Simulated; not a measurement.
The same path of CH3AlCl2 + H2 (9 atoms, charge 0, multiplicity 1) was run 3 times with different band settings. Lost on the way: Al1–C2, H8–H9. Made: Al1–H8, C2–H9.

These are results of RHF/def2-SVP, not measurements.

Relaxed end points:

```xyz
9
Properties=species:S:1:pos:R:3
Al 0.052 0.222 0.323
C 0.044 0.447 2.252
H -0.878 0.071 2.700
H 0.892 -0.059 2.720
H 0.122 1.509 2.506
Cl 1.846 0.064 -0.763
Cl -1.728 0.192 -0.799
H -0.723 -2.737 0.532
H -0.054 -2.852 0.844
```

```xyz
9
Properties=species:S:1:pos:R:3
Al -0.221 -0.682 -0.801
C 0.093 -0.199 2.736
H -0.824 0.245 2.346
H 0.212 0.091 3.779
H 0.953 0.161 2.170
Cl 1.556 0.362 -1.183
Cl -2.029 0.375 -0.889
H -0.203 -2.209 -0.515
H 0.035 -1.287 2.672
```

Common settings: movable images 5; climbing image yes; spring 5.0 eV/Å²; optimiser quadratic models (default); iteration limit 60; end points relaxed.

| run | start path | force threshold |
| --- | --- | --- |
| 1 | through a guess of the saddle point | 0.05 eV/Å |
| 2 | straight line | 0.05 eV/Å |
| 3 | through a guess of the saddle point | 0.5 eV/Å |

Task: What does each run give, and how far can it be trusted?

Result: Run 1: converged after 18 iterations, highest image 1.894 eV above the first end. Neighbouring images differ by up to 2.2 eV, so the band resolves the path poorly. A vibrational analysis at the climbing image gives one clearly imaginary mode, 1841i cm⁻¹: a first-order saddle point.
Run 2: converged after 18 iterations, highest image 1.894 eV above the first end. Neighbouring images differ by up to 2.1 eV, so the band resolves the path poorly. Another band between the same ends (5 images) ends at a top of the same energy, where a vibrational analysis finds 1 clearly imaginary mode.
Run 3: converged after 12 iterations, highest image 1.908 eV above the first end. The threshold of 0.5 eV/Å is loose, so the images may lie well off the minimum-energy path. Neighbouring images differ by up to 2.2 eV, so the band resolves the path poorly. The order of the stationary point at the top wasn't checked.
The orbitals stay closed-shell, which can raise the energy where a bond breaks towards radicals; this wasn't checked here.

Run times: 6 timed runs behind this took 39 s to 2.1 min of wall time each (median 72 s), on one thread of Arm Neoverse V2. Launch command: `dft run input.yaml --threads 1 --pin off --max-ram 2048MiB --backend cpu --events-out ev --progress --plain --runs-dir out`. The hosts were shared, so the times are rough. The program was a development build.
